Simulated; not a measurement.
Species: C+. Configuration: [He] 2s1 2p2 (not the ground configuration). All-electron calculation, scalar-relativistic Kohn-Sham, BLYP, spin-polarised, spherical densities, finite nucleus; open shells are filled with parallel spins first; Fermi nuclear charge, rms radius 2.4702 fm. Program: a radial shooting solver on a logarithmic mesh with Libxc functionals.

Normalised radial functions P(r) = r R(r), r in bohr:

| r | 1s down | 2s up | 2p up |
|---|---|---|---|
| 0.01908 | 0.4734 | 0.1167 | 0.0026 |
| 0.0233 | 0.5636 | 0.1388 | 0.0038 |
| 0.02869 | 0.6716 | 0.1653 | 0.0057 |
| 0.03533 | 0.7945 | 0.1952 | 0.0084 |
| 0.04315 | 0.9258 | 0.2270 | 0.0123 |
| 0.05312 | 1.0738 | 0.2623 | 0.0181 |
| 0.06541 | 1.2286 | 0.2984 | 0.0265 |
| 0.07989 | 1.3768 | 0.3315 | 0.0379 |
| 0.09836 | 1.5198 | 0.3607 | 0.0545 |
| 0.1201 | 1.6335 | 0.3791 | 0.0766 |
| 0.1479 | 1.7107 | 0.3818 | 0.1077 |
| 0.1821 | 1.7289 | 0.3603 | 0.1491 |
| 0.2224 | 1.6772 | 0.3095 | 0.2006 |
| 0.2739 | 1.5442 | 0.2186 | 0.2676 |
| 0.3372 | 1.3352 | 0.0854 | 0.3486 |
| 0.4118 | 1.0807 | -0.0803 | 0.4380 |
| 0.5071 | 0.7929 | -0.2815 | 0.5384 |
| 0.6243 | 0.5210 | -0.4923 | 0.6386 |
| 0.7625 | 0.3063 | -0.6770 | 0.7234 |
| 0.9388 | 0.1500 | -0.8153 | 0.7821 |
| 1.156 | 0.0602 | -0.8671 | 0.7933 |
| 1.412 | 0.0200 | -0.8220 | 0.7495 |
| 1.738 | 0.0048 | -0.6880 | 0.6484 |
| 2.14 | 0.0008 | -0.5020 | 0.5063 |
| 2.614 | 0.0001 | -0.3200 | 0.3562 |
| 3.218 | 0.0000 | -0.1679 | 0.2148 |
| 3.963 | 0.0000 | -0.0712 | 0.1093 |
| 4.84 | 0.0000 | -0.0246 | 0.0471 |

1s down: eigenvalue -287.06 eV, 0 radial nodes, <r> = 0.270 bohr, 90 % of the charge inside 0.485 bohr. 2s up: eigenvalue -27.139 eV, 1 radial node at r = 0.376 bohr, <r> = 1.44 bohr, 90 % of the charge inside 2.26 bohr. 2p up: eigenvalue -18.329 eV, 0 radial nodes, <r> = 1.46 bohr, 90 % of the charge inside 2.44 bohr.

The calculation behind this took 0.16 s of wall time on one thread (processor not recorded).
